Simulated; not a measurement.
Values are calculated unless marked as measured or tabulated.
Ionisation ladder of platinum, from Pt to Pt11+. Each ion is in the ground configuration listed by NIST, and IE = E(next ion) - E(this ion). Level of theory: scalar-relativistic Kohn-Sham, SCAN, spin-polarised, spherical densities, finite nucleus; open shells are filled with parallel spins first (spin-orbit coupling, left out, can overturn this in heavy ions); meta-GGA in the generalised Kohn-Sham scheme; Fermi nuclear charge, rms radius 5.427 fm (a radial shooting solver on a logarithmic mesh with Libxc functionals).

| species | configuration | E (hartree) | IE, Delta-SCF (eV) | -e(HOMO) (eV) | HOMO | IE, NIST (eV) | kind | error (eV) |
|---|---|---|---|---|---|---|---|---|
| Pt | [Xe] 4f14 5d9 6s1 | -18412.4802 | 9.787 | 5.717 | 5d down | 8.959 | exp. | +0.828 |
| Pt+ | [Xe] 4f14 5d9 | -18412.1205 | 19.415 | 13.998 | 5d down | 18.6 | exp. | +0.855 |
| Pt2+ | [Xe] 4f14 5d8 | -18411.4071 | 31.099 | 25.069 | 5d down | 29 | theory | +2.099 |
| Pt3+ | [Xe] 4f14 5d7 | -18410.2642 | 43.807 | 37.314 | 5d down | 43 | theory | +0.807 |
| Pt4+ | [Xe] 4f14 5d6 | -18408.6543 | 57.207 | 50.452 | 5d down | 56 | theory | +1.207 |
| Pt5+ | [Xe] 4f14 5d5 | -18406.5520 | 77.575 | 69.959 | 5d up | 75 | theory | +2.575 |
| Pt6+ | [Xe] 4f14 5d4 | -18403.7012 | 93.277 | 85.356 | 5d up | 91 | theory | +2.277 |
| Pt7+ | [Xe] 4f14 5d3 | -18400.2733 | 109.54 | 101.36 | 5d up | 109 | theory | +0.5 |
| Pt8+ | [Xe] 4f14 5d2 | -18396.2479 | 126.30 | 117.89 | 5d up | 126 | theory | +0.3 |
| Pt9+ | [Xe] 4f14 5d1 | -18391.6065 | 143.42 | 134.88 | 5d up | 145 | semi-emp. | -1.5 |
| Pt10+ | [Xe] 4f14 | -18386.3360 | 225.21 | 215.30 | 5p | 220 | semi-emp. | +4.8 |
| Pt11+ | [Kr] 4d10 4f14 5s2 5p5 | -18378.0595 | 246.44 | 235.54 | 5p down | 245 | theory | +1.4 |

Reference values: NIST Atomic Spectra Database (exp. = measured, semi-emp. = semi-empirical, theory = theoretical value adopted there). Errors are taken from the NIST values before rounding. The ionisation energy per charge of the ion left behind rises most, in proportion, at Pt10+ ([Xe] 4f14), from 14.342 to 20.474 eV. Against the entries that are not theoretical the mean signed error is +3.8 % and the largest +9.2 %. Open shells are spherical and high-spin; term and fine-structure splittings are not resolved. Spin-orbit splitting is averaged out at the scalar-relativistic level.

Timing: 13 timed runs behind this took 0.17 to 2.7 s of wall time each (median 0.19 s), on one thread (processor not recorded).
